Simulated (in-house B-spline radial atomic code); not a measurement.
Orbital energies and mean radii along the 54-electron series, configuration [Kr] 4d10 4f8. The effective charge is n√(-2ε), a non-relativistic measure. Computed with a B-spline radial code for spherical atoms: Dirac-Hartree-Fock, average of the configuration, finite nuclei.

For ions that NIST doesn't list, the configuration is carried over from the isoelectronic series.

| ion | Z | energy of 4d3/2 (Eh) | mean radius of 4d3/2 (bohr) | energy of 4f7/2 (Eh) | mean radius of 4f7/2 (bohr) | effective charge of 4d3/2 |
| --- | --- | --- | --- | --- | --- | --- |
| Bk43+ | 97 | -93.683 | 0.30396 | -77.447 | 0.29218 | 54.753 |
| Cf44+ | 98 | -97.338 | 0.29914 | -80.694 | 0.28729 | 55.81 |
| Es45+ | 99 | -101.06 | 0.29446 | -84.003 | 0.28257 | 56.868 |
| Fm46+ | 100 | -104.86 | 0.28992 | -87.374 | 0.27801 | 57.926 |
| Md47+ | 101 | -108.72 | 0.2855 | -90.807 | 0.2736 | 58.984 |
| No48+ | 102 | -112.66 | 0.28121 | -94.302 | 0.26933 | 60.042 |
| Lr49+ | 103 | -116.66 | 0.27704 | -97.859 | 0.26521 | 61.1 |
| Rf50+ | 104 | -120.74 | 0.27298 | -101.48 | 0.26121 | 62.159 |
| Db51+ | 105 | -124.89 | 0.26902 | -105.16 | 0.25733 | 63.217 |
| Sg52+ | 106 | -129.11 | 0.26518 | -108.9 | 0.25358 | 64.276 |
| Bh53+ | 107 | -133.4 | 0.26143 | -112.7 | 0.24993 | 65.335 |
| Hs54+ | 108 | -137.76 | 0.25778 | -116.57 | 0.2464 | 66.395 |
| Mt55+ | 109 | -142.19 | 0.25421 | -120.5 | 0.24296 | 67.455 |
| Ds56+ | 110 | ? | ? | ? | ? | ? |
| Rg57+ | 111 | ? | ? | ? | ? | ? |
| Cn58+ | 112 | -155.93 | 0.24405 | -132.65 | 0.23323 | 70.638 |
| Fl60+ | 114 | ? | ? | ? | ? | ? |
| Mc61+ | 115 | -170.32 | 0.23459 | -145.35 | 0.22428 | 73.825 |
| Lv62+ | 116 | -175.26 | 0.23159 | -149.71 | 0.22145 | 74.889 |
| Ts63+ | 117 | -180.28 | 0.22865 | -154.13 | 0.21869 | 75.953 |
| Og64+ | 118 | -185.37 | 0.22578 | -158.61 | 0.21601 | 77.018 |

(1) Fill in the row of Ds56+.

(2) Fill in the row of Rg57+.

(3) Fill in the row of Fl60+.

(4) How does the screening of 4d3/2 change?

Answers

(1) energy of 4d3/2 (Eh): -146.7; mean radius of 4d3/2 (bohr): 0.25074; energy of 4f7/2 (Eh): -124.49; mean radius of 4f7/2 (bohr): 0.23963; effective charge of 4d3/2: 68.516.

(2) energy of 4d3/2 (Eh): -151.28; mean radius of 4d3/2 (bohr): 0.24735; energy of 4f7/2 (Eh): -128.54; mean radius of 4f7/2 (bohr): 0.23639; effective charge of 4d3/2: 69.576.

(3) energy of 4d3/2 (Eh): -165.45; mean radius of 4d3/2 (bohr): 0.23767; energy of 4f7/2 (Eh): -141.06; mean radius of 4f7/2 (bohr): 0.22718; effective charge of 4d3/2: 72.762.

(4) Z less the effective charge goes from 42.25 at Z = 97 to 40.98 at Z = 118.

Time and hardware: 21 timed runs behind this took 0.53 to 1.5 s of wall time each (median 0.83 s), on one thread (processor not recorded).
